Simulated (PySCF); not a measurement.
Geometries of 2 isomers of C4H5I, from PBE0-D3(BJ)/def2-SVP geometry optimisation, gas phase, def2 core potentials past Kr in PySCF 2.14.0. One conformer each, no zero-point energy, no frequencies.

Question: Which isomer lies lower at this level?
A.
```xyz
10
angstrom
I      1.098   -0.500    2.460
C      0.478   -0.102    0.509
C      0.100    1.187   -0.135
C     -0.840    0.020   -0.123
C      0.111   -1.037   -0.591
H      0.591    1.485   -1.073
H     -0.141    2.015    0.539
H     -1.847   -0.066    0.281
H     -0.118   -2.068   -0.298
H      0.603   -0.938   -1.571
```
B.
```xyz
10
angstrom
C      1.739   -1.000    0.797
C      0.608   -0.368    0.632
C     -0.527    0.267    0.453
C     -1.179    0.417   -0.870
I     -1.064    2.471   -1.613
H      1.766   -2.077    1.000
H      2.696   -0.470    0.738
H     -1.026    0.719    1.320
H     -0.706   -0.195   -1.647
H     -2.257    0.219   -0.834
```

Answer: B. That is `C=C=CCI`, 6.0 kcal/mol below the other.

```tsv
SMILES	atoms numbered as above	E (Eh)	relative (kcal/mol)	relative (kJ/mol)	dipole (D)
C=C=CCI	[CH2:1]=[C:2]=[CH:3][CH2:4][I:5]	-452.78468	0.0	0.0	1.97
I[C@]12C[C@H]1C2	[I:1][C@:2]12[CH2:3][C@H:4]1[CH2:5]2	-452.77516	6.0	25.0	1.12
```

As drawn, the lower has cumulated double bonds and a C=C bond outside aromatic rings, which the higher lacks; the higher has a three-membered ring, which the lower lacks.

Cost: of two timed runs behind this (PBE0-D3(BJ)/def2-SVP geometry optimisation; inputs of 10 atoms), the shorter took 34 s of wall time and the longer 78 s, on one thread of Arm Neoverse N1 or Arm Neoverse V2. The hosts were shared with other jobs.
